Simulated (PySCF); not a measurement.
Gas-phase reaction: 4 Sn(OH)₂ + 2 ClO = 2 SnHCl + 2 SnO₂ + 3 H₂O₂

Method: PySCF energies (xtb for GFN2) plus ideal-gas RRHO corrections (1 bar). S°(298 K) at PBE0/def2-TZVP differs from the NASA 1993 table for H₂O₂ (-8 J/mol/K); whether the harmonic model or the table's entry is off was not settled. † marks an energy on the PBE0/def2-TZVP geometry and frequencies; other levels use their own. Open shells (unrestricted): ClO (multiplicity 2, electronic degeneracy 4); the rest are closed-shell singlets. GFN2 has no spin-polarisation term. Spin-orbit splitting is ignored; it lowers the true energy and changes the entropy of ClO. Sn: scalar-relativistic def2 core potential, no spin-orbit coupling. No R ln 2 is added for the mirror-image form of H₂O₂. Sn(OH)₂, SnHCl, SnO₂: computed as isolated molecules; such fragments, hydroxides, amides, oligomers or adducts are transient or little studied in the gas. The harmonic model lacks anharmonicity and excited electronic states, which grow with temperature; levels with a mode under 35 cm⁻¹ are left out. Internal rotation in Sn(OH)₂, H₂O₂ is treated as a harmonic vibration of one conformer, which makes the entropy rough. Warning, point group unlike the PBE0 one: H₂O₂ (GFN2-xTB).

```json
[
 {"level": "GFN2-xTB", "ΔE electronic, kJ": "738", "ΔH°(298 K), kJ": "731", "ΔS°(298 K), J/K": "98", "ΔG°(1800 K), kJ": "614"},
 {"level": "PBE/def2-TZVP†", "ΔE electronic, kJ": "976", "ΔH°(298 K), kJ": "969", "ΔS°(298 K), J/K": "107", "ΔG°(1800 K), kJ": "830"},
 {"level": "PBE0/def2-TZVP", "ΔE electronic, kJ": "1059", "ΔH°(298 K), kJ": "1052", "ΔS°(298 K), J/K": "107", "ΔG°(1800 K), kJ": "912"},
 {"level": "r2SCAN/def2-TZVP†", "ΔE electronic, kJ": "1054", "ΔH°(298 K), kJ": "1047", "ΔS°(298 K), J/K": "107", "ΔG°(1800 K), kJ": "908"},
 {"level": "LDA/def2-TZVP†", "ΔE electronic, kJ": "1024", "ΔH°(298 K), kJ": "1016", "ΔS°(298 K), J/K": "107", "ΔG°(1800 K), kJ": "877"},
 {"level": "ωB97M-V/def2-TZVP†", "ΔE electronic, kJ": "1098", "ΔH°(298 K), kJ": "1091", "ΔS°(298 K), J/K": "107", "ΔG°(1800 K), kJ": "952"},
 {"level": "ωB97X-V/def2-TZVP†", "ΔE electronic, kJ": "1084", "ΔH°(298 K), kJ": "1077", "ΔS°(298 K), J/K": "107", "ΔG°(1800 K), kJ": "937"}
]
```
ΔH° is lowest at GFN2-xTB and highest at ωB97M-V/def2-TZVP†. No reference value is set beside these.
